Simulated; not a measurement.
A set of 12 reactions (redistribution), with CCSD(T)/CBS values in kJ/mol:

```csv
reaction,ΔE
`F[SiH2][AlH][GeH3]` + `CC([SiH3])=S` → `[SiH3][C](=S)[GeH3]` + `[CH3][AlH][SiH2]F`,19.1
`O=C[SiH](O)S` + `N[SiH2]O[SiH3]` → `N[SiH](O)S` + `O=C[SiH2]O[SiH3]`,2.0
`BOBF` + `BN([SiH3])[SiH3]` → `FBN([SiH3])[SiH3]` + `BOB`,15.1
`[SiH3][SiH2][GeH3]` + `N[Si](F)([SiH3])Cl` → `F[Si]([SiH3])([SiH3])Cl` + `N[SiH2][GeH3]`,43.7
`CO[SiH2]BO` + `BCCN` → `CO[SiH2]CN` + `BCBO`,-70.5
`NBC1BC1` + `CN(C)[SiH2]S` → `CN(C)BN` + `S[SiH2]C1BC1`,-32.7
`[CH3][Zn][Br]` + `[Br][InH][Br]` → `[CH3][ZnH]` + `[Br][In]([Br])[Br]`,44.1
`P[Se][SiH2][SeH]` + `CC[SiH3]` → `C[Se]P` + `[SiH3]C[SiH2][SeH]`,50.3
`N[CH2][GeH2][NH2]` + `OC1[SiH2]S1` → `N[CH2][GeH2][OH]` + `NC1[SiH2]S1`,-51.2
`[OH][Cd][OH]` + `[SiH3][O][Cd][Br]` → `[OH][Cd][Br]` + `[OH][Cd][O][SiH3]`,-0.2
`[CH3][Zn][CH2]Cl` + `O[SiH2][SiH2]P` → `[CH3][Zn][PH2]` + `O[SiH2][SiH2]CCl`,-35.5
`[CH3][Al]([Br])[Br]` + `C[CH](C)[Sn][Cl]` → `C[CH](C)[Al]([CH3])[Br]` + `[Cl][Sn][Br]`,3.5
```

Gas-phase electronic energies from the program, PBE0-D4/def2-TZVP geometries. CCSD(T)/CBS is the MP2 limit (def2-TZVPP, def2-QZVPP) plus CCSD(T) − MP2 in def2-TZVPP, frozen cores. This one scheme is used for every species. Functionals use def2-TZVPP. Elements past krypton have def2 core potentials. For Br, Cd, Ge, In, Se, Sn outer-core shells are correlated without core-valence functions, which leaves a few kJ/mol of doubt a bond. Scalar relativity is left out up to krypton. Each species was taken in one conformer, which may not be the lowest.

**Question.** Give the mean, mean absolute and largest difference (level minus CCSD(T)/CBS, kJ/mol) for: r2SCAN-D4, PBE0-D4, ωB97X-V, B2PLYP, r2SCAN, HF/def2-TZVPP, MP2/def2-TZVPP, SCS-MP2/def2-TZVPP, CCSD(T)/def2-TZVPP, HF/def2-QZVPP, MP2/def2-QZVPP, SCS-MP2/def2-QZVPP, HF/CBS(def2), MP2/CBS(def2). (Estimate.)

**Answer.** The program gave:
| level | mean | mean absolute | largest |
| --- | --- | --- | --- |
| r2SCAN-D4 | -0.4 | 3.0 | -10.8 |
| PBE0-D4 | 0.6 | 3.1 | 13.2 |
| ωB97X-V | -0.2 | 2.0 | -7.0 |
| B2PLYP | -0.9 | 2.0 | -9.0 |
| r2SCAN | -0.2 | 3.0 | -11.1 |
| HF/def2-TZVPP | 0.2 | 3.7 | 9.8 |
| MP2/def2-TZVPP | -0.9 | 3.2 | 7.5 |
| SCS-MP2/def2-TZVPP | -0.9 | 2.4 | -6.5 |
| CCSD(T)/def2-TZVPP | 0.3 | 1.8 | 5.0 |
| HF/def2-QZVPP | 0.1 | 3.9 | 11.3 |
| MP2/def2-QZVPP | -1.1 | 2.4 | -7.0 |
| SCS-MP2/def2-QZVPP | -1.1 | 1.8 | -6.5 |
| HF/CBS(def2) | 0.1 | 4.0 | 11.5 |
| MP2/CBS(def2) | -1.2 | 2.2 | -7.1 |

The largest T1 diagnostic in the set is 0.017, for `[OH][Cd][OH]` (customary mark 0.02).

CCSD(T)/CBS is a level of theory with its own doubt, and the functionals carry their triple-zeta basis error, so these figures describe this set and don't rank the functionals.

Wall-clock times of runs on species here (3 to 16 atoms): PBE0-D4/def2-TZVPP single point (48 runs), 0.5 to 19 s each on 2 to 8 threads, plus one NVIDIA H100 GPU for one of the runs; wB97X-V/def2-TZVPP single point (48 runs), 1.2 to 30 s each on 2 to 8 threads, plus one NVIDIA H100 GPU for one of the runs; CCSD(T)/def2-QZVPP single point, 71 s on 4 threads; PBE0-D4/def2-TZVP vibrational analysis (36 runs), 11 s to 7.7 min each on 2 to 8 threads, plus one NVIDIA H100 GPU for one of the runs. They ran on various AMD EPYC, Arm Neoverse and Intel Xeon processors (where recorded). Some hosts and some GPUs were shared, and the program was a development build.
